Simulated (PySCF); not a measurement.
# Electron correlation in Ta⁻ (tantalum, charge -1)

[Xe] 4f14 5d4 6s2, high-spin 5D determinant. All numbers are calculated (PySCF 2.14, scalar relativity through the core potential, in aug-cc-pVTZ-PP with ECP60MDF (6s6p5d3f2g, 88 functions)). Frozen: 5s2 5p6; 6 electrons correlated.

```json
{"level": "CCSD", "correlation energy (mhartree)": "-105.98"}
{"level": "(T)", "correlation energy (mhartree)": "-8.82"}
{"level": "CCSD(T)", "correlation energy (mhartree)": "-114.80"}
```

Diagnostics: T1 = 0.14, D1 = 0.4816, largest double amplitude 0.067.

Spin-orbit coupling, absent here, splits the open shell strongly. T1 exceeds 0.03, a sign that the reference determinant is poor.

Cost of the coupled-cluster step: about 10 core-seconds, for 6 correlated electrons.

Iterations:

```
CC2 = 0
CCSD nocc = (np.int64(5), np.int64(1)), nmo = (84, 84)
frozen orbitals [[0, 1, 2, 3], [0, 1, 2, 3]]
max_cycle = 100
direct = 0
conv_tol = 1e-08
conv_tol_normt = 1e-06
diis_space = 8
diis_start_cycle = 0
Init t2, MP2 energy = -0.0792980292971888
Init E_corr(UCCSD) = -0.0792980293100992
cycle = 1  E_corr(UCCSD) = -0.087514548755096  dE = -0.00821651944  norm(t1,t2) = 0.166592
cycle = 2  E_corr(UCCSD) = -0.0939027362544556  dE = -0.0063881875  norm(t1,t2) = 0.100144
cycle = 3  E_corr(UCCSD) = -0.106165091163311  dE = -0.0122623549  norm(t1,t2) = 0.0802856
cycle = 4  E_corr(UCCSD) = -0.104931684389437  dE = 0.00123340677  norm(t1,t2) = 0.0270553
cycle = 5  E_corr(UCCSD) = -0.105583537374653  dE = -0.000651852985  norm(t1,t2) = 0.0127715
cycle = 6  E_corr(UCCSD) = -0.106064858030048  dE = -0.000481320655  norm(t1,t2) = 0.00507449
cycle = 7  E_corr(UCCSD) = -0.10596269080849  dE = 0.000102167222  norm(t1,t2) = 0.00258101
cycle = 8  E_corr(UCCSD) = -0.1059826715225  dE = -1.9980714e-05  norm(t1,t2) = 0.00111374
cycle = 9  E_corr(UCCSD) = -0.105978920658695  dE = 3.7508638e-06  norm(t1,t2) = 0.000530309
cycle = 10  E_corr(UCCSD) = -0.105979295325774  dE = -3.74667079e-07  norm(t1,t2) = 0.0002894
cycle = 11  E_corr(UCCSD) = -0.105984246961411  dE = -4.95163564e-06  norm(t1,t2) = 0.000168278
cycle = 12  E_corr(UCCSD) = -0.105984294929851  dE = -4.79684396e-08  norm(t1,t2) = 6.62095e-05
cycle = 13  E_corr(UCCSD) = -0.105984110189136  dE = 1.84740715e-07  norm(t1,t2) = 2.32551e-05
cycle = 14  E_corr(UCCSD) = -0.105984052162262  dE = 5.8026874e-08  norm(t1,t2) = 1.07208e-05
cycle = 15  E_corr(UCCSD) = -0.105984173197764  dE = -1.21035503e-07  norm(t1,t2) = 5.82493e-06
cycle = 16  E_corr(UCCSD) = -0.105984253057306  dE = -7.98595418e-08  norm(t1,t2) = 2.09741e-06
cycle = 17  E_corr(UCCSD) = -0.105984250466107  dE = 2.59119899e-09  norm(t1,t2) = 7.20615e-07
UCCSD converged
E(UCCSD) = -56.83589603907479  E_corr = -0.1059842504661072
UCCSD(T) correction = -0.00882050714673222
```
